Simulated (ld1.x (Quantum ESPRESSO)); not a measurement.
# Varying the ultrasoft potential for Gd (Z = 64)

Base potential:

```
Element                 : Gd
Generator               : ld1.x (Quantum ESPRESSO) 7.5
Type                    : ultrasoft
Functional              : BP86
Relativity              : fully relativistic
Frozen core             : [Kr] 4d10
Valence charge          : 18
Reference configuration : 4f6 5s2 5p6 5d2 6s2 6p0
Partial waves           : 5s (bound): rcut 1.70, rcutus 2.10 bohr; 6s (bound): rcut 1.70, rcutus 2.10 bohr; 5p (bound): rcut 2.35, rcutus 2.90 bohr; 6p (bound, empty): rcut 2.35, rcutus 2.90 bohr; 5d (bound): rcut 3.15, rcutus 3.60 bohr; 5d channel at 1.6 Ry: rcut 3.15, rcutus 3.60 bohr; 4f (bound): rcut 1.25, rcutus 1.50 bohr; 4f channel at -0.8 Ry: rcut 1.25, rcutus 1.50 bohr
Local potential         : all-electron potential smoothed inside 3.10 bohr (lloc = -1)
Core correction         : none
Augmentation charge     : PSQ, inside the norm-conserving radii
```

Open shells are filled in proportion to 2j + 1 (rel_dist='average').

All-electron outer shells of the reference configuration (BP86, scalar-relativistic, ld1.x):

```csv
shell,level (eV),outermost node (bohr),outermost maximum (bohr)
4p,-284.54,0.29,0.54
4d,-155.51,0.27,0.56
5s,-53.43,0.65,1.18
5p,-30.15,0.70,1.34
4f,-15.37,–,0.56
6s,-4.55,1.57,3.25
5d,-3.70,0.78,1.85
6p,-1.46,1.87,4.33
```

Cutoffs, loose and tight: the cutoffs (Ry, on a coarse ladder) from which the occupation-weighted sum of valence levels, in a spherical-Bessel basis at the reference potential, stays within 10 and 1 mRy of its value at 400 Ry. They do not see the model core or the augmentation charge, which bear on the density cutoff. Test errors are all-electron minus pseudo excitation energies from the reference, over the configurations 4f7 5s2 5p6 5d1 6s2 6p0; 4f7 5s2 5p6 5d1 6s1 6p0; 4f7 5s2 5p6 5d1 6s0 6p0; 4f7 5s2 5p6 5d1 6s0 6p1; 4f7 5s2 5p6 5d0 6s2 6p1; 4f7 5s2 5p6 5d1.5 6s1.5 6p0; 4f8 5s2 5p6 5d0 6s2 6p0. A dash means not determined; rows that change the core or the reference have their own tests.

Cutoffs are not given where the Bessel-basis levels miss the radial ones by over 6 mRy, ghosts where they miss by over 20 mRy; a channel whose overlap is not positive is not tested.

A file whose overlap is not positive is unfit for use, and its test errors describe a broken file.

| change | outcome | cutoff, loose | cutoff, tight | bound ghosts | largest test error (meV) |
| --- | --- | --- | --- | --- | --- |
| base | generated | – | – | none | test run stopped at test 1 of 7 (negative rho) |
| local potential all-electron potential smoothed inside 2.95 bohr (lloc = -1) | generated | – | – | none | test run stopped at test 1 of 7 (negative rho) |
| reference 4f7 5s2 5p6 5d1 6s2 6p0 | generated | – | – | not determined | +22 over the solved tests; test run stopped at test 5 of 7 (negative rho), 1 before it not solved |
| core correction a·sin(br)/r model core inside 1.32 bohr | generated | – | – | none | test run stopped at test 1 of 7 (negative rho) |
| waves 5d (bound): rcut 3.15, rcutus 3.96 bohr; 5d channel at 1.6 Ry: rcut 3.15, rcutus 3.96 bohr | generated | – | – | none | test run stopped at test 1 of 7 (negative rho) |
| core [Kr], valence charge 28; reference 4d10 4f7 5s2 5p6 5d1 6s1 6p0; waves now 5s (bound): rcut 1.70, rcutus 1.85 bohr; 6s (bound): rcut 1.70, rcutus 1.85 bohr; 5p (bound): rcut 2.30, rcutus 2.50 bohr; 6p (bound): rcut 2.30, rcutus 2.50 bohr; 4d (bound): rcut 0.95, rcutus 1.05 bohr; 5d (bound): rcut 0.95, rcutus 1.05 bohr; 4f (bound): rcut 0.75, rcutus 1.05 bohr; 4f channel at -0.8 Ry: rcut 0.75, rcutus 1.05 bohr; local potential all-electron potential smoothed inside 1.45 bohr (lloc = -1) | generated, overlap not positive | – | – | not determined (overlap not positive) | test run stopped at test 1 of 7 (negative rho) |
| waves 4f (bound): rcut 1.25, rcutus 1.34 bohr; 4f channel at -0.8 Ry: rcut 1.25, rcutus 1.34 bohr | generated | – | – | none | test run stopped at test 1 of 7 (negative rho) |
| wave 5d channel at 1.6 Ry: rcut 3.15, rcutus 3.60 bohr becomes 5d channel at -0.05 Ry: rcut 3.15, rcutus 3.60 bohr | failed: compute_chi: n is too large | – | – | – | – |
| waves 5s (bound): rcut 1.70, rcutus 2.74 bohr; 6s (bound): rcut 1.70, rcutus 2.74 bohr | generated | – | – | none | test run stopped at test 1 of 7 (negative rho) |
| waves 5p (bound): rcut 2.35, rcutus 3.78 bohr; 6p (bound): rcut 2.35, rcutus 3.78 bohr | failed: compute_chi: n is too large | – | – | – | – |
| local potential all-electron potential smoothed inside 2.48 bohr (lloc = -1) | generated, overlap not positive | – | – | not determined (overlap not positive) | test run stopped at test 1 of 7 (negative rho) |

What comes out with this change to the base: augmentation built from norm-conserving waves at rcut, not smoothed further?

outcome: failed: chargeps: negative rho. Cause: the pseudo-density turned negative during the self-consistent test, most likely because a state had been found with a wrong node count and its wave set to zero before.

What comes out with this change to the base: scalar-relativistic?

outcome: generated; cutoff, loose: 60 Ry; cutoff, tight: 100 Ry; bound ghosts: none; largest test error (meV): test run stopped at test 1 of 7 (negative rho).

Run times: 13 timed runs behind this (3 unconverged or failed) lasted 1.1 to 17 s of wall time each (median 6.9 s), on one thread (processor not recorded).
